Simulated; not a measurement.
Species: N VI. Configuration: [He].

Method: scalar-relativistic Kohn-Sham, LB94 model potential, spin-polarised, spherical densities, finite nucleus; Fermi nuclear charge, rms radius 2.5582 fm; computed with a radial shooting solver on a logarithmic mesh with Libxc functionals.

Energy parts (hartree):
part                 energy
kinetic            44.50861
electron-nucleus  -93.40946
Hartree             8.27500
(The LB94 potential has no energy functional, so no total or exchange-correlation energy is given.)

Orbitals (lengths in bohr, moments of r in powers of bohr; <r^-3> diverges for s and p1/2; r(max) is where P^2 peaks; r(90%) holds 90 % of the orbital's charge):
orbital	occ.	eigenvalue (hartree)	r(max)	<r>	r(90%)	<r^-3>
1s	2	-19.84040	0.1484	0.2274	0.406	-
2s	0	-4.51698	0.8312	0.9652	1.47	-
2p	0	-4.30261	0.6667	0.8384	1.35	9.222

The highest occupied level is 1s at -539.88 eV. Summed over all electrons, <r^2> = 0.1391 bohr^2, which gives a Langevin (diamagnetic) susceptibility term of -0.11 x 10^-6 cm^3/mol. The density falls to 0.001 e/bohr^3 at r = 0.93 bohr. The electron density at the nucleus is 201.5 e/bohr^3 (large components only).

Timing: the run behind this needed 0.56 s on one thread (processor not recorded).
